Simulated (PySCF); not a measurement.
**Finite-field polarisability of Cr²⁺ (chromium, charge +2)**

[Ar] 3d4, high-spin 5D determinant. Computed with PySCF 2.14 in ANO-RCC-VTZP (6s5p3d2f1g, 59 functions), with the spin-free X2C one-electron Hamiltonian (Gaussian nucleus). Frozen: [Ar]. Energy changes in a uniform field (μhartree):

```
axis  F (au)        HF       MP2      CCSD   CCSD(T)
   x  0.0078   -98.748  -102.352  -103.350  -103.616
   x  0.0156  -390.276  -403.268  -407.334  -408.265
   z  0.0071   -98.691  -103.365  -104.521  -104.908
   z  0.0142  -395.050  -413.803  -418.451  -420.007
```

By symmetry the remaining axis equals x.

Question: Derive α along x at CCSD(T) from the two fields.

Answer: With ΔE = −αF²/2 − γF⁴/24, α = −(16 ΔE(F) − ΔE(2F))/(6F²) = 3.423 bohr³.

Question: And the mean polarisability at each level?

Answer: The components xx, yy, zz at CCSD(T) are 3.423, 3.423, 4.161, the third axis being equal by symmetry to one of the two computed. Means: HF 3.478, MP2 3.621, CCSD 3.658, CCSD(T) 3.669 bohr³.

The basis has no added diffuse functions, which lowers α.
